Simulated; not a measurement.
Reactions of C$_{2}$H$_{5}$FSSi, SMILES `C[Si]1(F)CS1`.

Computed with an electronic-structure code on PBE0-D4/def2-TZVP structures; ΔE is electronic, products minus reactants. CBS: MP2 limit from def2 TZ/QZ plus the TZ coupled-cluster correction, frozen cores. For Ge, Se outer-core shells are correlated without core-valence functions, which leaves a few kJ/mol of doubt a bond. Scalar relativity is left out up to krypton. One conformer a species, not always the lowest.

**Question.** Order these by ΔE at CCSD(T)/CBS, lowest first. (Best estimate.)
A. `C[Si]1(F)CS1` + `C=C(O)[SiH3]` → `C=C([SiH3])OC` + `F[SiH]1CS1`
B. `C[Si]1(F)CS1` + `[GeH3][SeH]` → `C[Se][GeH3]` + `F[SiH]1CS1`
C. `C[Si]1(F)CS1` + `O=C([SiH3])O[SiH3]` → `F[Si]1([SiH3])CS1` + `CC(=O)O[SiH3]`
D. `C[Si]1(F)CS1` + `[CH3][GeH]` → `C[SiH]1CS1` + `[CH3][Ge][F]`

**Answer.** C (+0.02 eV), D (+0.15 eV), B (+0.62 eV), A (+0.90 eV).

Largest T1 diagnostic: 0.016, for `O=C([SiH3])O[SiH3]`.

Wall-clock times of runs on species here: PBE0-D4/def2-TZVP vibrational analysis (9 runs), 30 s to 4.1 min each. They ran on 2 to 4 threads of various AMD EPYC, Arm Neoverse and Intel Xeon processors (where recorded). Some shared hosts; development build.
